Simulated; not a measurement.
Values are calculated unless marked as measured or tabulated.
Cn, configuration [Rn] 5f14 6d9.5 7s2 7p0.5 (fractional occupations, a model configuration).

Level of theory: scalar-relativistic Kohn-Sham, BLYP, spin-polarised, spherical densities, point nucleus; open shells are filled with parallel spins first (spin-orbit coupling, left out, can overturn this in heavy ions) (a radial shooting solver on a logarithmic mesh with Libxc functionals).

Energy parts (eV):
part                       energy
total                 -1280889.47
kinetic                1730115.87
electron-nucleus      -3447271.38
Hartree                 454950.15
exchange-correlation    -18684.10

Orbitals (lengths in bohr, moments of r in powers of bohr):
orbital  occ.  eigenvalue (eV)      <r^4>      <r^2>       <r>
1s up       1        -193815.5  6.051e-08  0.0001383  0.009712
1s down     1        -193815.5  6.051e-08  0.0001383  0.009712
2s up       1        -39472.57  7.371e-06   0.002015   0.04088
2s down     1        -39472.55  7.371e-06   0.002015   0.04088
2p up       3        -29384.03  9.216e-06   0.002131   0.04156
2p down     3        -29384.01  9.216e-06   0.002131   0.04156
3s up       1        -10565.28  0.0002642    0.01317    0.1070
3s down     1        -10565.27  0.0002642    0.01317    0.1070
3p up       3        -7880.921  0.0004017    0.01601    0.1173
3p down     3        -7880.912  0.0004017    0.01601    0.1173
3d up       5        -6304.977  0.0003247    0.01369    0.1083
3d down     5        -6304.963  0.0003247    0.01369    0.1083
4s up       1        -3012.500   0.004945    0.05892    0.2284
4s down     1        -3012.483   0.004945    0.05892    0.2284
4p up       3        -2146.922   0.008215    0.07545    0.2578
4p down     3        -2146.907   0.008215    0.07545    0.2578
4d up       5        -1547.462    0.01001    0.08143    0.2663
4d down     5        -1547.444    0.01001    0.08143    0.2663
4f up       7        -990.7748   0.009105    0.07364    0.2528
4f down     7        -990.7575   0.009105    0.07364    0.2528
5s up       1        -778.7311    0.07162     0.2274    0.4510
5s down     1        -778.6916    0.07163     0.2274    0.4510
5p up       3        -491.6442     0.1339     0.3088    0.5247
5p down     3        -491.6090     0.1339     0.3088    0.5247
5d up       5        -273.6648     0.2305     0.3971    0.5922
5d down     5        -273.6296     0.2305     0.3970    0.5922
5f up       7         -74.4967     0.5754     0.5859    0.7098
5f down     7         -74.4357     0.5739     0.5853    0.7095
6s up       1        -139.7205      1.257     0.9471    0.9222
6s down     1        -139.5930      1.254     0.9463    0.9218
6p up       3         -63.2406      3.368      1.521     1.165
6p down     3         -63.0123      3.360      1.519     1.164
6d up       5          -9.8786      22.05      3.483     1.725
6d down   4.5          -9.5834      22.18      3.486     1.726
7s up       1         -10.8830      67.59      6.533     2.399
7s down     1         -10.5979      68.34      6.558     2.403
7p up     0.5          -1.6756       1091      23.66     4.452

The highest occupied level is 7p up at -1.676 eV. Spin moment in Bohr magnetons: 1. Summed over all electrons, <r^2> = 86.20 bohr^2, which gives a Langevin (diamagnetic) susceptibility term of -68.3 x 10^-6 cm^3/mol. The density falls to 0.001 e/bohr^3 at r = 4.46 bohr.

Time and hardware: the calculation behind this took 0.57 s on one thread (processor not recorded).
